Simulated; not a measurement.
The praseodymium ion Pr3+, 56 electrons, occupied as [Xe] 4f2. All-electron calculation, scalar-relativistic Kohn-Sham, RPBE, spin-polarised, spherical densities, point nucleus; open shells are filled with parallel spins first (spin-orbit coupling, left out, can overturn this in heavy ions). Program: a radial shooting solver on a logarithmic mesh with Libxc functionals.

Local quantities along the radius. ELF = 1/(1 + alpha^2) is the electron localisation function; alpha = (tau - tau_W)/tau_unif compares the Pauli kinetic energy density with that of the uniform gas (summed over spins); s = |grad rho|/(2 (3 pi^2)^(1/3) rho^(4/3)) is the reduced gradient; -r V(r) is the screened charge that the Kohn-Sham potential of spin up presents (atomic units). tau is taken from the large components.

r (bohr),ELF,alpha,s,-r V(r)
0.001132,0.999,0.02392,0.7717,58.69
0.00151,0.999,0.02463,0.6798,58.56
0.002014,0.999,0.02615,0.6143,58.40
0.002687,0.999,0.02885,0.5703,58.18
0.003583,0.999,0.03338,0.5444,57.88
0.004817,0.998,0.04125,0.5349,57.48
0.006425,0.997,0.05468,0.5419,56.97
0.00857,0.994,0.07964,0.5659,56.30
0.01143,0.983,0.1304,0.6083,55.44
0.01524,0.944,0.2444,0.6670,54.34
0.02033,0.790,0.5151,0.7202,52.96
0.02712,0.472,1.057,0.6868,51.23
0.03617,0.323,1.447,0.4770,49.11
0.04824,0.483,1.034,0.2918,46.62
0.06434,0.715,0.6316,0.3201,43.67
0.08651,0.704,0.6477,0.4532,40.12
0.1154,0.416,1.184,0.4826,36.19
0.1539,0.386,1.260,0.2536,31.95
0.2053,0.695,0.6618,0.2719,27.60
0.2738,0.708,0.6417,0.5266,23.20
0.3651,0.244,1.759,0.6045,18.89
0.487,0.463,1.078,0.1693,15.03
0.6495,0.752,0.5741,0.3836,11.49
0.8663,0.487,1.027,0.6707,8.536
1.155,0.299,1.530,0.5533,6.407
1.541,0.681,0.6845,0.5689,5.098
2.072,0.729,0.6097,1.129,4.187
2.763,0.341,1.390,2.507,3.592
3.686,0.024,6.435,7.055,3.505
4.916,0.000,75.02,28.60,3.172

On this mesh the ELF has minima near r = 0.036, 0.13, 0.42, 1.2 bohr, which separate the shells, and maxima near 0.074 (0.75), 0.24 (0.76), 0.65 (0.75), 1.8 (0.76).

Self-consistent cycle (total energy in hartree, residual of the potential): 1: -9230.446620, 1e+01; 2: -9235.000741, 5e+00; 3: -9236.337554, 5e-01; 4: -9236.335909, 3e-01; 5: -9236.349304, 6e-02; 6: -9236.351844, 4e-03; 7: -9236.351854, 2e-04; 8: -9236.351853, 2e-04; 9: -9236.351853, 9e-06; 10: -9236.351853, 8e-06; 11: -9236.351853, 3e-06; 12: -9236.351853, 6e-07; 13: -9236.351853, 3e-08; 14: -9236.351853, 3e-09.

Cost: the calculation behind this took 0.36 s of wall time on one thread (processor not recorded).
